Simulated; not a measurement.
Species: Ds. Configuration: [Rn] 5f14 6d9 7s1 (a chosen configuration; the ground configuration is not known). All-electron calculation, scalar-relativistic Kohn-Sham, PBE, spin-unpolarised, spherical densities, finite nucleus; Fermi nuclear charge, rms radius 6.05 fm (estimated from 0.836 A^(1/3) + 0.57 fm). Program: a radial shooting solver on a logarithmic mesh with Libxc functionals.

Radial electron density D(r) = 4 pi r^2 rho(r):

| r (bohr) | D(r) (e/bohr) |
|---|---|
| 0.001371 | 82.16 |
| 0.001596 | 93.81 |
| 0.001873 | 106.8 |
| 0.00218 | 119.6 |
| 0.002559 | 132.9 |
| 0.002979 | 145.0 |
| 0.003496 | 156.2 |
| 0.004102 | 164.9 |
| 0.004776 | 170.3 |
| 0.005604 | 172.1 |
| 0.006524 | 170.0 |
| 0.007656 | 164.2 |
| 0.008913 | 156.6 |
| 0.01046 | 148.9 |
| 0.01218 | 144.7 |
| 0.01429 | 146.8 |
| 0.01664 | 157.1 |
| 0.01952 | 176.1 |
| 0.02273 | 198.4 |
| 0.02667 | 219.2 |
| 0.0313 | 229.2 |
| 0.03644 | 224.0 |
| 0.04276 | 206.1 |
| 0.04978 | 187.9 |
| 0.05841 | 181.4 |
| 0.068 | 193.6 |
| 0.0798 | 216.5 |
| 0.0929 | 227.9 |
| 0.109 | 213.4 |
| 0.1269 | 181.4 |
| 0.1489 | 155.9 |
| 0.1748 | 158.1 |
| 0.2035 | 173.5 |
| 0.2388 | 171.6 |
| 0.278 | 140.2 |
| 0.3262 | 97.00 |
| 0.3798 | 73.11 |
| 0.4457 | 70.28 |
| 0.5188 | 72.08 |
| 0.6088 | 64.69 |
| 0.7088 | 50.68 |
| 0.8318 | 36.68 |
| 0.9683 | 27.38 |
| 1.136 | 20.64 |
| 1.333 | 15.27 |
| 1.552 | 11.00 |
| 1.822 | 7.474 |
| 2.121 | 5.004 |
| 2.489 | 3.127 |
| 2.897 | 1.865 |
| 3.4 | 0.9764 |
| 3.958 | 0.4687 |
| 4.645 | 0.1876 |
| 5.407 | 0.06708 |
| 6.346 | 0.01859 |
| 7.387 | 0.004386 |
| 8.669 | 0.0007337 |

D(r) has 5 maxima, at r = 0.00556, 0.0321, 0.0929, 0.219, 0.507 bohr, and minima at 0.0127, 0.0570, 0.159, 0.421 bohr, inside which lie 1.78, 10.56, 30.27, 62.91 electrons.

Timing: the calculation behind this took 0.33 s on one thread (processor not recorded).
